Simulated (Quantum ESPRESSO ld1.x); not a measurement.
Question: The neptunium ion Np+, 92 electrons, occupied as [Hg] 5f4.25 6p5.75 6d1 7s1 (fractional occupations, a model configuration). Method: non-relativistic Kohn-Sham, revPBE, spin-unpolarised, spherical densities, point nucleus; relativity is left out, which matters for an element this heavy; computed with ld1.x of Quantum ESPRESSO 7.5. Some entries of the table are withheld. Estimate them.

orbital  occ.  eigenvalue (hartree)  <r^2> (bohr^2)
1s          2              -3775.80       0.0003531
2s          2              -656.365        0.005418
2p          6                   (1)        0.003977
3s          2              -166.066         0.03260
3p          6              -155.719         0.02972
3d         10                   (2)         0.02246
4s          2              -42.2277          0.1461
4p          6              -37.4365          0.1465
4d         10              -28.5040          0.1451
4f         14              -16.1197             (3)
5s          2              -9.36668          0.6157
5p          6              -7.50377          0.6714
5d         10              -4.24675          0.8377
6s          2              -1.55241           3.081
6p       5.75                   (4)           3.914
5f       4.25              -0.59599           1.910
6d          1              -0.32799           8.863
7s          1                   (5)           20.48
7p          0              -0.19461           30.57
6f          0              -0.05053           107.8

Answer: 
(1) 2p eigenvalue (hartree): -635.240
(2) 3d eigenvalue (hartree): -136.401
(3) 4f <r^2> (bohr^2): 0.1361
(4) 6p eigenvalue (hartree): -1.03679
(5) 7s eigenvalue (hartree): -0.28722

The run behind this took 0.66 s on one thread (processor not recorded).
